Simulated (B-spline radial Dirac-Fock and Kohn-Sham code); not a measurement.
**Auger decay of the 4p3/2 hole in Cm³⁺**

System: curium as Cm³⁺, [Rn] 5f7, inside a Watson sphere of charge -3 and radius 2.2 Å (a model of the Madelung potential; inside it an electron's potential energy is raised by 19.6 eV).

Method: independent-particle radiative and Coulomb Auger rates from relativistic LDA hole-state orbitals, with Dirac-Fock energies. Computed with a radial B-spline solver. Kinetic energies are configuration averages from the vacuum level; the two-hole energies are estimated from single-hole states.

```tsv
transition	kinetic energy (eV)	width (meV)	share (%)
N3-N4O3	8.46	476	5.2
N3-N5O3	62.22	1410	15.3
N3-N4O5	134.0	293	3.2
N3-N5O4	176.2	1270	13.8
N3-N5O5	188.0	1520	16.6
N3-N5P1	257.2	239	2.6
N3-N5P2	282.8	220	2.4
N3-N7O1	308.4	232	2.5
N3-N6O3	444.5	536	5.8
N3-N7O3	458.6	651	7.1
```

Coster-Kronig rates are the weakest part of this model and often come out 1.5 to 2.5 times too large. Channels within a few eV of threshold rest on estimated energies and may be closed in reality. The listed channels hold 75 % of the non-radiative rate. Summed by principal shells, of 9.20 eV in all: NNO 81.4 %, NNP 11.0 %, NOO 5.9 %, NOP 1.0 %, NNN 0.7 %.
